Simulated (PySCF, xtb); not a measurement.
B(Cl)(Me)2(OH2) (C2H8BClO), SMILES CB(C)Cl.O (of its parts, which are bonded in the computed structure), neutral, multiplicity 1.

Harmonic wavenumbers (cm⁻¹) from GFN2-xTB (xtb) at its own minimum, in rising order: 56, 128, 148, 213, 225, 267, 304, 305, 393, 481, 709, 746, 818, 837, 863, 943, 1031, 1125, 1401, 1409, 1435, 1500, 1507, 1509, 1515, 3017, 3020, 3032, 3036, 3052, 3055, 3490, 3503.

Problem. What does PBE0-D3(BJ)/def2-SVP (PySCF) give at its own minimum? (The exact figures need the calculation; the answer reports its results.)

Solution. 12, 189, 210, 233, 236, 301, 312, 323, 411, 542, 712, 734, 808, 824, 852, 942, 1061, 1167, 1325, 1343, 1432, 1439, 1448, 1450, 1626, 3041, 3044, 3130, 3132, 3144, 3148, 3772, 3855. Paired by order, the mean absolute difference is 59 cm⁻¹ and the zero-point energies are 64.4 and 66.0 kcal/mol.
